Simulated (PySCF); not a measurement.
**Vertical excitation energies**

C5H3ClF4.
InChI=1S/C5H3ClF4/c1-3(4(6)2-7)5(8,9)10/h2H,1H2/b4-2+

Method used: TDDFT PBE0/def2-SVPD, vertical, gas phase, core orbitals frozen in the response (PySCF 2.14.0, density-fitted response routines). Geometry: GFN2-xTB, one conformer, isolated molecule. Torsions of this conformer, `[CH2:1]=[C:2](/[C:3]([Cl:4])=[CH:5]\[F:6])[C:7]([F:8])([F:9])[F:10]`: C1–C2–C3–Cl4 22°, C1–C2–C7–F8 -138°.

Question: List the vertical singlet excitations with oscillator strengths and describe the spectrum.

Answer: 

```tsv
state	E (eV)	ν̃ (cm⁻¹)	f	main configurations (H = HOMO, L = LUMO)
S1	5.05	40730	0.197	H→L (87%)
S2	6.02	48550	0.053	H→L+1 (84%)
S3	6.30	50820	0.057	H-1→L (64%), H-2→L (31%)
S4	6.66	53740	0.151	H-2→L (65%), H-1→L (24%)
S5	7.06	56970	0.019	H→L+2 (47%), H→L+3 (41%)
S6	7.18	57930	0.011	H→L+3 (54%), H→L+2 (32%)
```

Triplets (Tamm–Dancoff): T1 3.07 eV, H→L (90%); T2 4.58 eV, H-1→L (58%), H→L+2 (17%), H→L+1 (10%).

The lowest singlet comes at 246 nm (487 kJ/mol) in the ultraviolet; it is strong; its leading configuration is HOMO→LUMO (87%). The lowest level is also the most intense of those listed (f = 0.197). Löwdin shares by element: HOMO carbon 58% or more, chlorine 17% (atoms not listed hold the other 24%); LUMO carbon 77% or more (atoms not listed hold the other 23%). Weighted by f, the mean energy of these states is 5.93 eV. The oscillator strengths of these states sum to 0.488; summed over the whole spectrum of an exact calculation they would give the number of electrons, 86 (Thomas–Reiche–Kuhn). Orbital energies (eV): HOMO-3 -11.05, HOMO-2 -9.75, HOMO-1 -9.20, HOMO -7.52, LUMO -1.92, LUMO+1 -0.10, LUMO+2 0.56. No computed singlet lies in the visible range (380 to 750 nm); the lowest, at 246 nm, stands 1.79 eV above its violet end (3.26 eV); a Tamm–Dancoff triplet lies at 404 nm, without intensity as long as spin–orbit coupling is left out. Only the lowest 6 singlets were computed, as vertical energies without vibronic structure.

Time: 58 s (with the writing of density and orbital grids). Hardware: Arm Neoverse V2, one thread, no GPU, on a shared host.
